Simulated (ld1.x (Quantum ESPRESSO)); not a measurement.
## Cutoff test, calcium (Ca), TM semilocal

calcium (Ca), norm-conserving Troullier–Martins (semilocal form), made with ld1.x (Quantum ESPRESSO) 7.5 (PBE, scalar-relativistic). Core [Ar], reference 3d0 4s1.5 4p0 (charge +0.5). Waves: 4p (bound, empty): rc 4.00 bohr; 3d (bound, empty): rc 3.15 bohr; 4s (bound): rc 2.35 bohr. Local part: the s channel. Core correction: Bessel-smoothed model core, default radius (core density twice the valence density).

The pseudo-atom Hamiltonian at the reference potential is diagonalised in spherical Bessel functions j_l(qr) that vanish at 20 bohr, with q² up to the cutoff. All-electron valence levels (Ry): 4p -0.2628, 3d -0.3654, 4s -0.4617.

Problem. How do the lowest levels (Ry) of each channel move with the cutoff, and are there ghosts?

Solution.

```tsv
cutoff (Ry)	p #1	d #1	d #2	s #1	Σ f·Δε (mRy)
8	-0.2628	-0.1500	-0.0165	-0.4503	17.0
12	-0.2628	-0.2679	-0.0434	-0.4596	3.1
15	-0.2628	-0.3181	-0.0492	-0.4605	1.8
21	-0.2628	-0.3625	-0.0534	-0.4609	1.2
25	-0.2628	-0.3648	-0.0536	-0.4613	0.6
35	-0.2628	-0.3653	-0.0537	-0.4615	0.3
400	-0.2628	-0.3654	-0.0537	-0.4617	0.0
```

Result: no extra level below or beside the all-electron valence levels (p, d, s tested); the semilocal form is local in each channel, so this says nothing of the separable form that plane-wave codes build from it; 10 mRy is reached at 10 Ry and 1 mRy at 25 Ry.

The cutoffs count occupied waves only; the empty 3d level needs 21 Ry at the loose tolerance.

Timing: the run behind this took 0.85 s of wall time on one thread (processor not recorded).
